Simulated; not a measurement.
Reactions of C3H7I, SMILES `CC(C)I`.

Isolated molecules relaxed with PBE0-D4/def2-TZVP; ΔE leaves out vibrations. CCSD(T)/CBS adds triple-zeta CCSD(T) − MP2 to the extrapolated MP2 energy (def2 sets, frozen cores). This one scheme is used for every species. DFT in def2-TZVPP. Elements past krypton have def2 core potentials. For I, In, Sn, Te outer-core shells are correlated without core-valence functions, which leaves a few kJ/mol of doubt a bond. Scalar relativity is left out up to krypton. Each species was taken in one conformer, which may not be the lowest. Close contacts that the SMILES don't draw, and that count in the energies: S···B 2.15 Å in `CBCS`.

```json
{"reaction": "`CC(C)I` + `[NH2][In]([Cl])[Cl]` → `CC(C)[NH][In]([Cl])[Cl]` + HI", "r2SCAN-D4 (kJ/mol)": "27"}
{"reaction": "`CC(C)I` + `CBCS` → `CBCSC` + `CCI`", "r2SCAN-D4 (kJ/mol)": "30"}
{"reaction": "`CC(C)I` + `C1=COCC1` → `CC1C=COC1` + `CCI`", "r2SCAN-D4 (kJ/mol)": "2"}
{"reaction": "`CC(C)I` + `O[SiH](F)[TeH]` → `C[Te][SiH](O)F` + `CCI`", "r2SCAN-D4 (kJ/mol)": "7"}
{"reaction": "`CC(C)I` + `[F][ZnH]` → `C[CH](C)[Zn][F]` + HI", "r2SCAN-D4 (kJ/mol)": "3"}
{"reaction": "`CC(C)I` + `[SH][SnH2][Cl]` → `C[S][SnH2][Cl]` + `CCI`", "r2SCAN-D4 (kJ/mol)": "20"}
{"reaction": "`CC(C)I` + H₂ → `CCI` + CH₄", "r2SCAN-D4 (kJ/mol)": "-61"}
```

Task: Give the CCSD(T)/CBS values in the same order. (Estimate.)

Result: the program gave: 30, 28, 2, 5, 8, 22, -58 kJ/mol.

Largest T1 diagnostic: 0.018, for `[F][ZnH]`.

Wall times of runs on species here (2 to 15 atoms): PBE0-D4/def2-TZVPP single point (17 runs), 0.05 to 11 s each on 2 to 8 threads, plus one NVIDIA H100 GPU for one of the runs; PBE0-D4/def2-TZVP vibrational analysis (15 runs), 0.15 s to 5.9 min each on 2 to 8 threads, plus one NVIDIA H100 GPU for one of the runs. They ran on various AMD EPYC and Arm Neoverse processors (where recorded). Some hosts and some GPUs were shared, and the program was a development build.
